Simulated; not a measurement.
Input:

```yaml
crystal:
  periodic: [false, false, false]
  atoms:
    - { symbol: C, position_ang: [-0.9758, 0.9591, 0.3515] }
    - { symbol: C, position_ang: [0.0269, 0.1436, -0.3449] }
    - { symbol: C, position_ang: [1.1703, -0.1118, 0.5745] }
    - { symbol: In, position_ang: [0.8642, -2.0333, -1.5256] }
    - { symbol: H, position_ang: [-1.8659, 1.1686, -0.3783] }
    - { symbol: H, position_ang: [-0.594, 2.0013, 0.6315] }
    - { symbol: H, position_ang: [-1.3852, 0.4872, 1.2456] }
    - { symbol: H, position_ang: [0.427, 0.6735, -1.2707] }
    - { symbol: H, position_ang: [0.9044, -0.8084, 1.4267] }
    - { symbol: H, position_ang: [2.0514, -0.5475, 0.0403] }
    - { symbol: H, position_ang: [-0.5581, -1.9891, -0.7298] }
basis:
  gaussian: { orbitals: def2-SVP }
hamiltonian:
  xc: pbe0
  dispersion: d4
relax:
  f_tol: 0.015
  max_steps: 40
```

Command:

```bash
$ dft run input.yaml --threads 2 --pin off --max-ram 3072MiB --backend cpu --events-out ev --progress --plain --runs-dir out
```

Hardware: 2 threads of Arm Neoverse N1 (shared host).

Task: Roughly how long does this run take, and how much memory?

Result: 2.1 min, with a peak of 0.25 GiB, for 25 ionic steps.
